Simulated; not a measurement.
Harmonic frequencies (cm⁻¹) at PBE0-D4/def2-TZVP from the program: 59, 127, 138, 240, 315, 396, 440, 510, 542, 654, 748, 817, 829, 913, 967, 1102, 1230, 1323, 1396, 1672, 2277, 3054, 3549, 3640.

Each molecule was computed in one conformer, which needn't be the lowest.

Question: Which molecule is it?
A. `C[O][GeH]([F])[AlH2]`
B. `O[Si]1([SnH3])CO1`
C. `CN[Si](F)(F)Cl`
D. `N[C@@H](F)[Si@@H](F)Cl`

Answer: D.

Wall-clock times of runs on species here: PBE0-D4/def2-TZVP vibrational analysis (4 runs), 2.1 to 3.1 min each. They ran on 4 threads of various AMD EPYC, Arm Neoverse and Intel Xeon processors. Shared hosts; development build.
